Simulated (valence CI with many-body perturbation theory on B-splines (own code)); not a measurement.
## Pa⁵⁸⁺: calculated level list

Calculated by valence CI with perturbative core correlation (CI+MBPT): five valence electrons over a frozen Dirac-Fock core [Ar] 3d10, radial functions for each j: 11 s, 11 p, 10 d, 8 f, 5 g, 2 h, with the one-electron correlation potential Σ1 (screened to all orders), the two-electron term Σ2, the three-electron term Σ3, Breit, model QED; selected single and double excitations, second order for the rest, scaled by the run's own slope (own B-spline code, finite nucleus).

The last digits are not significant, and no measured levels were compared; by estimate large intervals hold to a few tenths of a per cent, small ones and those within an open d or f shell to about a per cent. Among the levels kept, up to 2000 cm⁻¹ of a level comes from second order outside the variational space, and about a tenth of that is noise between levels of different J, which matters for small intervals.

Levels 46 to 90 of 183, with energies above the lowest level, (4s^2 4p1/2^2 4p3/2) J=3/2. "Leading %" is the weight of the configuration and term that name the level; weights of strongly mixed levels are sums over their largest components and can fall short, so below about 35 % the name and the second component can differ from the true leading terms, or belong to a minority configuration. In the jj column 3d3/2^4 stands for four electrons in 3d with j = 3/2.

| No. | Configuration | Term | J | E (× 10³ cm⁻¹) | Leading % | g | Leading jj |
| --- | --- | --- | --- | --- | --- | --- | --- |
| 46 | 4s²4p4d² | ²P° | 1/2 | 5999.6 | 44 | 0.644 | 4s^2 4p1/2 4d3/2^2 (94 %) |
| 47 | 4s4p⁴ | ²P | 1/2 | 6007.9 | 59 | 1.359 | 4s 4p1/2 4p3/2^3 (92 %) |
| 48 | 4s4p⁴ | ²P | 3/2 | 6018.5 | 44 | 1.079 | 4s 4p1/2 4p3/2^3 (92 %) |
| 49 | 4s²4p4d² | ²D° | 3/2 | 6047.7 | 38 | 0.794 | 4s^2 4p1/2 4d3/2^2 (92 %) |
| 50 | 4s²4p4d² | ⁴G° | 7/2 | 6307.0 | 48 | 1.011 | 4s^2 4p1/2 4d3/2 4d5/2 (89 %) |
| 51 | 4s²4p4d² | ²D° | 5/2 | 6325.8 | 23 | 1.042 | 4s^2 4p1/2 4d3/2 4d5/2 (90 %) |
| 52 | 4s²4p4d² | ²H° | 9/2 | 6337.5 | 46 | 1.000 | 4s^2 4p1/2 4d3/2 4d5/2 (81 %) |
| 53 | 4s²4p4d² | ⁴D° | 3/2 | 6357.4 | 40 | 1.142 | 4s^2 4p1/2 4d3/2 4d5/2 (94 %) |
| 54 | 4s²4p4d² | ⁴P° | 1/2 | 6372.4 | 48 | 1.790 | 4s^2 4p1/2 4d3/2 4d5/2 (97 %) |
| 55 | 4s²4p²4f | ⁴G° | 7/2 | 6496.0 | 22 | 1.056 | 4s^2 4p1/2 4d3/2 4d5/2 (48 %) |
| 56 | 4s²4p²4f | ⁴G° | 5/2 | 6500.3 | 29 | 0.997 | 4s^2 4p1/2 4p3/2 4f5/2 (71 %) |
| 57 | 4s²4p²4f | ²G° | 7/2 | 6508.0 | 55 | 0.961 | 4s^2 4p1/2 4p3/2 4f5/2 (81 %) |
| 58 | 4s²4p²4d | ²D | 3/2 | 6509.4 | 30 | 1.192 | 4s^2 4p3/2^2 4d3/2 (91 %) |
| 59 | 4s²4p²4d | ⁴D | 5/2 | 6517.2 | 25 | 1.164 | 4s^2 4p3/2^2 4d3/2 (94 %) |
| 60 | 4s²4p²4f | ²F° | 5/2 | 6519.2 | 19 | 0.986 | 4s^2 4p1/2 4p3/2 4f5/2 (49 %) |
| 61 | 4s²4p²4d | ⁴P | 1/2 | 6524.9 | 47 | 1.702 | 4s^2 4p3/2^2 4d3/2 (93 %) |
| 62 | 4s²4p²4f | ⁴F° | 3/2 | 6525.0 | 66 | 0.593 | 4s^2 4p1/2 4p3/2 4f5/2 (94 %) |
| 63 | 4s²4p²4d | ²F | 7/2 | 6526.8 | 44 | 1.103 | 4s^2 4p3/2^2 4d3/2 (98 %) |
| 64 | 4s²4p4d² | ²P° | 3/2 | 6575.4 | 21 | 1.229 | 4s^2 4p1/2 4d3/2 4d5/2 (79 %) |
| 65 | 4s²4p²4f | ⁴G° | 9/2 | 6600.8 | 34 | 1.055 | 4s^2 4p1/2 4p3/2 4f5/2 (65 %) |
| 66 | 4s²4p²4f | ²F° | 5/2 | 6605.4 | 37 | 1.040 | 4s^2 4p1/2 4p3/2 4f5/2 (66 %) |
| 67 | 4s²4p²4f | ⁴D° | 7/2 | 6623.6 | 46 | 1.196 | 4s^2 4p1/2 4p3/2 4f7/2 (65 %) |
| 68 | 4s²4p²4d | ²D | 3/2 | 6624.1 | 70 | 0.827 | 4s^2 4p3/2^2 4d3/2 (96 %) |
| 69 | 4s²4p²4f | ²D° | 3/2 | 6626.5 | 43 | 1.026 | 4s^2 4p1/2 4p3/2 4f5/2 (84 %) |
| 70 | 4s²4p²4f | ²P° | 1/2 | 6639.0 | 61 | 0.418 | 4s^2 4p1/2 4p3/2 4f5/2 (98 %) |
| 71 | 4s²4p²4f | ⁴F° | 9/2 | 6670.5 | 44 | 1.222 | 4s^2 4p1/2 4p3/2 4f7/2 (91 %) |
| 72 | 4s²4p²4f | ²D° | 5/2 | 6689.5 | 42 | 1.212 | 4s^2 4p1/2 4p3/2 4f7/2 (94 %) |
| 73 | 4s²4p²4f | ²F° | 7/2 | 6703.2 | 37 | 1.100 | 4s^2 4p1/2 4p3/2 4f7/2 (77 %) |
| 74 | 4s²4p²4f | ²F° | 7/2 | 6714.8 | 41 | 1.161 | 4s^2 4p1/2 4p3/2 4f7/2 (38 %) |
| 75 | 4s²4p²4f | ²H° | 11/2 | 6715.5 | 63 | 1.149 | 4s^2 4p1/2 4p3/2 4f7/2 (99 %) |
| 76 | 4s²4p²4f | ²G° | 9/2 | 6718.9 | 50 | 1.112 | 4s^2 4p1/2 4p3/2 4f7/2 (70 %) |
| 77 | 4s²4p²4f | ²F° | 5/2 | 6775.6 | 43 | 1.021 | 4s^2 4p1/2 4p3/2 4f7/2 (89 %) |
| 78 | 4s²4p²4f | ²P° | 3/2 | 6782.8 | 45 | 1.159 | 4s^2 4p1/2 4p3/2 4f7/2 (85 %) |
| 79 | 4s²4p²4d | ²F | 7/2 | 6863.8 | 51 | 1.240 | 4s^2 4p3/2^2 4d5/2 (99 %) |
| 80 | 4s²4p²4d | ⁴F | 9/2 | 6874.1 | 63 | 1.246 | 4s^2 4p3/2^2 4d5/2 (99 %) |
| 81 | 4s²4p²4d | ²P | 1/2 | 6924.9 | 58 | 1.183 | 4s^2 4p3/2^2 4d5/2 (96 %) |
| 82 | 4s4p²4d² | ⁴F | 3/2 | 6942.2 | 43 | 0.473 | 4s 4p1/2^2 4d3/2^2 (98 %) |
| 83 | 4s²4p4d² | ⁴D° | 7/2 | 6977.3 | 25 | 1.198 | 4s^2 4p1/2 4d5/2^2 (74 %) |
| 84 | 4s²4p4d² | ²H° | 9/2 | 6979.5 | 22 | 1.102 | 4s^2 4p1/2 4d5/2^2 (80 %) |
| 85 | 4s²4p4d² | ²P° | 3/2 | 6985.7 | 22 | 1.266 | 4s^2 4p1/2 4d5/2^2 (85 %) |
| 86 | 4s²4p4d² | ²F° | 5/2 | 6987.9 | 39 | 1.067 | 4s^2 4p1/2 4d5/2^2 (89 %) |
| 87 | 4s4p²4d² | ⁴F | 5/2 | 7000.5 | 23 | 1.059 | 4s 4p1/2^2 4d3/2^2 (96 %) |
| 88 | 4s²4p²4d | ²D | 5/2 | 7018.3 | 74 | 1.203 | 4s^2 4p3/2^2 4d5/2 (99 %) |
| 89 | 4s²4p4d² | ²P° | 1/2 | 7066.4 | 68 | 0.654 | 4s^2 4p1/2 4d5/2^2 (96 %) |
| 90 | 4s4p²4d² | ⁴P | 1/2 | 7079.0 | 44 | 2.275 | 4s 4p1/2^2 4d3/2^2 (96 %) |

Where two levels of one J and parity lie close, their mixing, g and order are uncertain.

Cost: the run behind this took 9.3 min of wall time on one thread of Arm Neoverse N1. The host was shared with other jobs.
